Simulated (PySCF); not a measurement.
A side-by-side comparison of computed properties.

First species: 1,2,2-trimethylaziridine, C5H11N.
Bonds: C1–N2, N2–C3, C3–C4, C4–C5, C4–C6, N2–C4. Hydrogens: H7, H8, H9 on C1; H10, H11 on C3; H12, H13, H14 on C5; H15, H16, H17 on C6.

Second species: C3H11ClGeOSi2.
Geometry (PBE0-D3(BJ)/def2-SVP, Å), atoms numbered from 1 in this order:
```
atom  x, y, z in Å
C1    -1.2501    1.7074    0.1468
C2    -1.2782    0.4036    0.4568
C3    -2.1398   -0.5430   -0.3191
Cl4   -1.2526   -2.0464   -0.7528
Si5   -0.1962   -0.2725    1.8480
Ge6    1.7694   -1.2764    0.9122
O7     2.1160   -0.5611   -0.6814
Si8    1.6635    0.5445   -1.8147
H9    -1.8181    2.1108   -0.7003
H10   -0.6604    2.4257    0.7239
H11   -2.5011   -0.0995   -1.2575
H12   -3.0040   -0.8715    0.2774
H13   -0.9441   -1.2819    2.6606
H14    0.1876    0.8758    2.7253
H15    3.0276   -0.9982    1.7653
H16    1.6236   -2.7934    0.6965
H17    2.7014    0.5560   -2.8884
H18    1.5754    1.9232   -1.2339
H19    0.3430    0.2156   -2.4346
```

Levels: CAM-B3LYP/def2-SVPD for dipole moment, HOMO energy, LUMO energy, HOMO–LUMO gap, static isotropic polarisability and electronic spatial extent ⟨r²⟩ about the centre of nuclear charge; TDDFT CAM-B3LYP/def2-SVPD for lowest singlet excitation; PBE0-D3(BJ)/def2-SVP for rotational constant A and rotational constant C. Geometries: PBE0-D3(BJ)/def2-SVP. Each species is one conformer at its optimised geometry, gas phase, non-relativistic unless stated. Electronic properties by PySCF.

Dipoles, sizes and rotational constants follow the conformer. The torsions of the flexible species, by atom-mapped SMILES:
- `[CH2:1]=[C:2]([CH2:3][Cl:4])[SiH2:5][GeH2:6][O:7][SiH3:8]`: C1–C2–C3–Cl4 134°, C1–C2–Si5–Ge6 -99°, C2–Si5–Ge6–O7 25°, Si5–Ge6–O7–Si8 1°

Question: Which of the two has the higher S1 energy, and by how much?

Answer: The first: 6.42 eV against 5.87 eV, a difference of 0.55 eV.

Question: Which has the higher ⟨r²⟩?

Answer: The second: 2275 bohr² against 610 bohr², a difference of 1665 bohr².

Question: Which of the two has the higher HOMO–LUMO gap, and by how much?

Answer: The first: 9.15 eV against 8.73 eV, a difference of 0.42 eV.

Question: Which of the two has the higher HOMO energy, and by how much?

Answer: The first: -7.82 eV against -8.74 eV, a difference of 0.92 eV.

Question: Which of the two has the higher rotational constant A, and by how much?

Answer: The first: 5.080 GHz against 0.897 GHz, a difference of 4.183 GHz.

Question: Which has the higher dipole moment?

Answer: The second: 2.85 D against 1.27 D, a difference of 1.58 D.

Question: Which has the higher LUMO energy?

Answer: The first: 1.33 eV against -0.01 eV, a difference of 1.34 eV.

Question: Which has the higher rotational constant C?

Answer: The first: 2.621 GHz against 0.587 GHz, a difference of 2.034 GHz.

On the first: In wavenumbers S1 is 51700 cm⁻¹ (1 eV = 8065.54 cm⁻¹). The principal polarisabilities are 63.4, 67.7 and 74.6 au; their mean is the isotropic value.

On the second: The dipole matches unit charges of opposite sign 0.59 Å apart (1 e·Å = 4.8032 D). A dipole of 2.85 D is allowed in C1, and pure rotational transitions are dipole-allowed. The calculation is non-relativistic and has no spin–orbit coupling, an omission that weighs most on germanium.

Wall time of the runs with 17 to 19 atoms in the input: TDDFT CAM-B3LYP/def2-SVPD (2 runs), 76 s to 14 min each; PBE0-D3(BJ)/def2-SVP geometry optimisation (2 runs), 70 s to 17 min each. They ran on one thread (processor not recorded). Each time covers all that its run computed.
